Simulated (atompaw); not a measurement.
**Pseudopotential generation for P (Z = 15): PAW (atompaw), LDA (PW92), scalar-relativistic.**

| Quantity | Value |
| --- | --- |
| Element | phosphorus |
| Generator | atompaw 4.2.0.5 |
| Type | PAW |
| Functional | LDA (PW92) |
| Relativity | scalar-relativistic |
| Frozen core | [Ne] |
| Valence charge | 5 |
| Reference configuration | 3s2 3p0 (charge +3) |
| Partial waves | 3s (bound): rc 1.15 bohr; 3s channel at -2.65 Ry: rc 1.15 bohr; 3p (bound, empty): rc 1.40 bohr; 3p channel at -2.1 Ry: rc 1.40 bohr; 3d channel at 0.45 Ry: rc 1.40 bohr; 3d channel at 2.55 Ry: rc 1.40 bohr |
| Local potential | troulliermartins scheme with l = 3 at -0.5 Ry, radius 1.05 bohr |
| Core correction | smooth core density matched at 0.90 bohr |
| Augmentation charge | besselshape compensation charge, radius 1.35 bohr; PAW radius 1.40 bohr; waves and projectors: custom rrkj gramschmidtortho |

All-electron outer shells of the reference configuration (LDA (PW92), scalar-relativistic, ld1.x):

```
shell  level (eV)  outermost node (bohr)  outermost maximum (bohr)
   3s      -45.74                   0.65                      1.46
   3p      -35.54                   0.63                      1.60
```

(1) Is a potential produced?

## Answers

(1) No. atompaw 4.2.0.5 stopped with "atompaw: The overlap operator has at least one negative eigenvalue!": the overlap operator built from these waves and projectors is not positive definite.

The atompaw run behind this lasted 0.32 s of wall time on one thread (processor not recorded).
